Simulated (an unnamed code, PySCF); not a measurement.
Energy difference R1 → P1, each structure at its B3LYP-D3(BJ)/def2-TZVP stationary point, reached from a drawn start; harmonic modes at that level show minima.
R1, FGeH7OSi (SMILES F.[SiH3][O][GeH3]) (charge 0, multiplicity 1):
```xyz
11

Si     1.62568    -0.10177    -0.16006
O      0.02598     0.04866     0.24376
Ge    -1.46900    -0.09659    -0.77058
H      1.98252     0.90209    -1.19003
H      2.41145     0.11710     1.06939
H      1.88285    -1.45496    -0.70654
H     -1.47183    -1.51457    -1.35967
H     -2.61887     0.15161     0.20424
H     -1.36744     0.97098    -1.86952
F     -0.64692     0.58561     2.70891
H     -0.35443     0.39184     1.82999
```
P1, FGeH7OSi (SMILES F[SiH3].[OH][GeH3]) (charge 0, multiplicity 1, Z-matrix in Å and degrees):
```
O
H 1 0.9638
Ge 1 1.7968 2 112.68
H 3 1.5322 1 103.98 2 -176.41
H 3 1.5408 4 111.66 1 118.14
H 3 1.5409 4 111.59 5 123.78
F 2 2.2169 1 121.42 3 106.46
Si 7 1.6174 2 99.88 1 10.03
H 8 1.4724 7 109.10 2 58.78
H 8 1.4743 9 112.21 7 120.69
H 8 1.4791 9 110.47 10 123.03
```

P less R. No zero-point or thermal terms; no spin–orbit coupling. One arrangement of each flexible species, with no search for the lowest. No counterpoise correction.

Cores are frozen in the correlated methods. In cc and def2 sets filled d and f shells under p-block atoms count as core.

The values were computed with the unnamed code (Gaussian basis) for Hartree–Fock, density functionals and correlated methods; PySCF for the D3/D4 terms. All values are computed, each at the level named.

Total energies in hartree:

```
structure  PBE/def2-TZVPPD  B3LYP-D3(BJ)/def2-TZVPPD  CCSD(T)/def2-TZVPPD
---------  ---------------  ------------------------  -------------------
R1            -2545.260688              -2546.013583         -2543.674613
P1            -2545.263157              -2546.015719         -2543.676688
```

Work out the reaction energy at each level in kcal/mol (1 hartree = 627.50947 kcal/mol), and say how far PBE/def2-TZVPPD lies from CCSD(T)/def2-TZVPPD.


- PBE/def2-TZVPPD: (-2545.263157) − (-2545.260688) = -0.002469 hartree = -1.55 kcal/mol
- B3LYP-D3(BJ)/def2-TZVPPD: (-2546.015719) − (-2546.013583) = -0.002136 hartree = -1.34 kcal/mol
- CCSD(T)/def2-TZVPPD: (-2543.676688) − (-2543.674613) = -0.002075 hartree = -1.30 kcal/mol
PBE/def2-TZVPPD less CCSD(T)/def2-TZVPPD: -0.25 kcal/mol. CCSD(T)/def2-TZVPPD is the level counted from, the highest shown, and no exact or measured value.

The unnamed code is an electronic-structure program.
